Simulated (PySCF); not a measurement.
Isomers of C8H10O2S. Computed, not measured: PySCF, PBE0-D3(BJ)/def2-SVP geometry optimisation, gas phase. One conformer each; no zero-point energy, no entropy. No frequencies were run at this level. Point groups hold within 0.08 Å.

**Question.** Rank from lowest to highest electronic energy at this level (kcal/mol).
A. `[CH3:1][S:2](=[O:3])(=[O:4])[C:5]1=[CH:6][C@@H:7]2[CH:8]=[CH:9][C@H:10]1[CH2:11]2` with C1–S2–C5–C6 105°
B. `[CH3:1][c:2]1[cH:3][cH:4][c:5]([S:6]([CH3:7])(=[O:8])=[O:9])[cH:10][cH:11]1` with C4–C5–S6–C7 -90°
C. `[CH3:1][S:2](=[O:3])(=[O:4])[CH2:5][c:6]1[cH:7][cH:8][cH:9][cH:10][cH:11]1` with C1–S2–C5–C6 56°, S2–C5–C6–C7 -110°
D. `[O:1]=[S:2]1(=[O:3])[CH:4]=[CH:5][C:6]([CH:7]2[CH2:8][CH2:9][CH2:10]2)=[CH:11]1` with C5–C6–C7–C8 -172°, O1–S2–C4–C5 113°, C4–C5–C6–C7 179°, C6–C7–C8–C9 142°, C7–C8–C9–C10 -20°
E. `[CH3:1][CH2:2][S:3](=[O:4])(=[O:5])[c:6]1[cH:7][cH:8][cH:9][cH:10][cH:11]1` with C1–C2–S3–O4 67°, C2–S3–C6–C7 90°

**Answer.** C (0.0), B (0.7), E (1.3), A (48.2), D (54.2).

As drawn, the lowest has an aromatic ring, which the highest lacks; the highest has a four-membered ring and a C=C bond outside aromatic rings, which the lowest lacks. Neighbours under 2.5 kcal/mol apart (CS(=O)(=O)Cc1ccccc1 and Cc1ccc(S(C)(=O)=O)cc1; Cc1ccc(S(C)(=O)=O)cc1 and CCS(=O)(=O)c1ccccc1) can change places with a better method, another conformer or zero-point energy.

```tsv
SMILES	E (Eh)	E rel (kcal/mol)	dipole (D)	point group	A, B, C (MHz)
CS(=O)(=O)Cc1ccccc1	-858.34657	0.0	4.57	C1	2277, 593.2, 550.2
Cc1ccc(S(C)(=O)=O)cc1	-858.34550	0.7	5.33	–	2485, 558.0, 510.4
CCS(=O)(=O)c1ccccc1	-858.34456	1.3	4.76	–	2177, 620.6, 579.8
CS(=O)(=O)C1=C[C@@H]2C=C[C@H]1C2	-858.26981	48.2	4.97	C1	2084, 722.9, 699.9
O=S1(=O)C=CC(C2CCC2)=C1	-858.26023	54.2	5.75	C1	2550, 528.8, 500.4
```

Timing: 5 timed runs behind this (PBE0-D3(BJ)/def2-SVP geometry optimisation; inputs of 21 atoms) took 1.7 to 3.9 min of wall time each (median 3.2 min), on 1 to 2 threads of various AMD EPYC, Arm Neoverse and Intel Xeon processors (where recorded). Some hosts were shared, so the times are rough.
